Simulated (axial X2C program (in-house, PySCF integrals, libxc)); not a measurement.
## Curves of ICmI⁺ from open-shell CI on f6 s1

Computed with an in-house all-electron X2C program for linear molecules (integrals from PySCF): two-component X2C with atomic mean-field Coulomb and Gaunt terms, basis I dyall-v3z, Cm dyall-v3z (cores contracted in-house). Orbitals come from Hartree–Fock averaged over the configuration Cm f6 s1; CI then distributes these electrons over the f, s shells of Cm.

Scan along the symmetric stretch (R is each bond); masses I 126.904 u, Cm 247.070 u, I 126.904 u. Energies in cm⁻¹ from the lowest point; levels are followed by energy order within each Ω. Lowest level at 2.788 Å: 100% f7.

```json
{"R (Å)": "2.593", "(1)Ω=7/2": "12421", "(1)Ω=5/2": "12898", "(1)Ω=3/2": "13272", "(1)Ω=1/2": "13485"}
{"R (Å)": "2.690", "(1)Ω=7/2": "5317", "(1)Ω=5/2": "5787", "(1)Ω=3/2": "6153", "(1)Ω=1/2": "6360"}
{"R (Å)": "2.788", "(1)Ω=7/2": "1428", "(1)Ω=5/2": "1909", "(1)Ω=3/2": "2283", "(1)Ω=1/2": "2493"}
{"R (Å)": "2.900", "(1)Ω=7/2": "0", "(1)Ω=5/2": "518", "(1)Ω=3/2": "920", "(1)Ω=1/2": "1146"}
{"R (Å)": "3.011", "(1)Ω=7/2": "917", "(1)Ω=5/2": "1506", "(1)Ω=3/2": "1968", "(1)Ω=1/2": "2230"}
{"R (Å)": "3.136", "(1)Ω=7/2": "3985", "(1)Ω=5/2": "4739", "(1)Ω=3/2": "5343", "(1)Ω=1/2": "5693"}
```

Question: Fit the curves (1)Ω=7/2, (1)Ω=5/2, (1)Ω=3/2, (1)Ω=1/2 near their minima.

Answer: From the open-shell CI curves, Te from the lowest:

```json
{"level": "(1)Ω=7/2", "Te (cm⁻¹)": "0", "Re (Å)": "2.906", "ωe (cm⁻¹)": "156.4"}
{"level": "(1)Ω=5/2", "Te (cm⁻¹)": "519", "Re (Å)": "2.904", "ωe (cm⁻¹)": "158.3"}
{"level": "(1)Ω=3/2", "Te (cm⁻¹)": "921", "Re (Å)": "2.902", "ωe (cm⁻¹)": "159.8"}
{"level": "(1)Ω=1/2", "Te (cm⁻¹)": "1147", "Re (Å)": "2.901", "ωe (cm⁻¹)": "160.7"}
```

Without dynamic correlation distances can be off by several hundredths of an Å (long for ionic bonds, short for multiple bonds) and the wavenumbers are rough.

Dynamic correlation is missing, so gaps between terms are too wide and other configurations may lie lower; the lowest level listed is that of this model, not necessarily the ground state. The lowest levels belong to f7, not to the averaged configuration, so orbitals and distance suit them less well. At most 4 roots were kept for each Ω > 0 (twice that for Ω = 0) within 2.2 eV of the lowest, so higher up levels can be missing between those listed; levels with Ω > 0 are doubly degenerate and listed once, Ω = 0 levels singly. The molecule was held linear; bending was not examined.

Run times: 7 timed runs behind this (inputs of 3 atoms) took 11 s to 3.4 min of wall time each (median 20 s), on one thread of Arm Neoverse V2. The hosts were shared with other jobs.
